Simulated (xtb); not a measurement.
C9H11, charge +1, singlet, at a GFN2-xTB geometry (a state made from the parent by changing its charge). Base run: GFN0-xTB run with xtb.

The xtb input:
```
$ xtb mol.xyz --gfn 0 --chrg 1 --json

# file mol.xyz
20

C      2.73207347    -1.13644600     0.06690017
C      1.35931833    -0.58137755     0.03348589
C      0.17341678    -1.17588690     0.02039803
C     -1.13475097    -0.94398573    -0.01134151
C     -2.28867901    -1.87284303    -0.02201106
C     -1.27590113     0.46853450    -0.03358244
C     -0.19270348     1.33633332    -0.02435437
C     -0.41732952     2.81544485    -0.03940094
C      1.09051377     0.81622313     0.00910543
H      2.89885474    -1.76272288    -0.80911214
H      2.85846467    -1.75818708     0.95271055
H      3.47352687    -0.34365375     0.08147219
H     -3.22724893    -1.32807960    -0.05045356
H     -2.23002680    -2.52601092    -0.89215705
H     -2.26782739    -2.49911551     0.86939195
H     -2.29256184     0.83459859    -0.05752750
H     -0.83623378     3.13379833     0.91413886
H     -1.12590330     3.08571408    -0.81860138
H      0.51003340     3.35414579    -0.20430198
H      1.96317292     1.45353325     0.01924504
```

Each row names what was changed in the base input (with any setting that the change needs).

```tsv
change	ΔE vs base (kcal/mol)	HOMO-LUMO gap (eV)
base	0.000	2.41
acc = 0.1	0.000	2.41
acc = 1000	0.000	2.41
```
